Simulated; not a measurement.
Isolated molecules relaxed with PBE0-D4/def2-TZVP; ΔE leaves out vibrations. CCSD(T)/CBS is the MP2 limit (def2-TZVPP, def2-QZVPP) plus CCSD(T) − MP2 in def2-TZVPP, frozen cores. This one scheme is used for every species. DFT in def2-TZVPP. One conformer a species, not always the lowest. Close contacts that the SMILES don't draw, and that count in the energies: Cl···B 2.12 Å in `BC(Cl)C(=C)F`.

`BC(Cl)C(=C)F` + `C=CS` → `BSC=C` + `C=C(F)CCl`  (ligand exchange at a B–C bond)

| species | B2PLYP energy (Eh) |
| --- | --- |
| `BC(Cl)C(=C)F` | -701.96508 |
| `C=CS` | -476.62205 |
| `BSC=C` | -502.06842 |
| `C=C(F)CCl` | -676.55499 |

Work out ΔE.

ΔE = (-502.06842) + (-676.55499) − (-701.96508) − (-476.62205) = -0.03628 Eh = -95.3 kJ/mol. CCSD(T)/CBS gives -93.7 kJ/mol.

Largest T1 diagnostic among the species: 0.014.

From PBE to PBE0 (25 % exact exchange), in def2-TZVPP and without D4, ΔE moves by −4.1 kJ/mol. In def2-TZVPP, CCSD(T) changes the Hartree–Fock value by +18.9 kJ/mol (the triples alone add +3.1 kJ/mol) and MP2 changes it by +19.7 kJ/mol.

Wall times of runs on species here (7 to 11 atoms): PBE0-D4/def2-TZVPP single point (4 runs), 0.75 to 12 s each on 2 to 4 threads; CCSD(T)/def2-QZVPP single point, 5.6 min on 4 threads. They ran on various AMD EPYC, Arm Neoverse and Intel Xeon processors. The hosts were shared with other jobs. The program was a development build.
